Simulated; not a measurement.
Isolated molecules relaxed with PBE0-D4/def2-TZVP; ΔE leaves out vibrations. CBS: MP2 limit from def2 TZ/QZ plus the TZ coupled-cluster correction, frozen cores. This one scheme is used for every species. Functionals use def2-TZVPP. For Ga outer-core shells are correlated without core-valence functions, which leaves a few kJ/mol of doubt a bond. Scalar relativity is left out up to krypton. One conformer a species, not always the lowest.

Consider the cleavage of the Ga–Al bond: `[CH3][Al]([Cl])[GaH2]` + `N#CO` → `N#C[O][GaH2]` + `[CH3][AlH][Cl]`.

Q: Is it downhill or uphill in electronic energy at CCSD(T)/CBS, and by how much? (Estimate.)

A: the program gave: Downhill: ΔE = -78.7 kJ/mol.

Q: What do these levels give: PBE-D4, revPBE-D4, BLYP-D4, r2SCAN0-D4, B2PLYP, PBE-QIDH, PBE0, r2SCAN0, CAM-B3LYP, LC-ωPBE, HF/def2-SVP, CCSD(T)/def2-SVP? (Estimate.)

A: the program gave: PBE-D4 -65.9, revPBE-D4 -69.2, BLYP-D4 -81.8, r2SCAN0-D4 -80.6, B2PLYP -87.8, PBE-QIDH -79.7, PBE0 -69.1, r2SCAN0 -81.0, CAM-B3LYP -89.0, LC-ωPBE -79.3, HF/def2-SVP -99.8, CCSD(T)/def2-SVP -89.6 kJ/mol.

Largest T1 diagnostic among the species: 0.015.

Leaving LDA and LC-ωPBE aside and taking each functional with its dispersion term where it has one, the values, not all of them listed here, spread over 25.8 kJ/mol, from B97M-V to PBE-D4. From BLYP to BHLYP (50 % exact exchange), in def2-TZVPP and without D4, ΔE moves by −6.6 kJ/mol.

Wall times of runs on species here (4 to 9 atoms): revPBE-D4/def2-TZVPP single point (4 runs), 1.4 to 2.9 s each on 2 threads; PBE0-D4/def2-TZVP vibrational analysis (4 runs), 22 to 67 s each on 2 threads, plus one NVIDIA H100 GPU for one of the runs. They ran on AMD EPYC 7R13 or Arm Neoverse V2 (where recorded). Some hosts and some GPUs were shared with other jobs. The program was a development build.
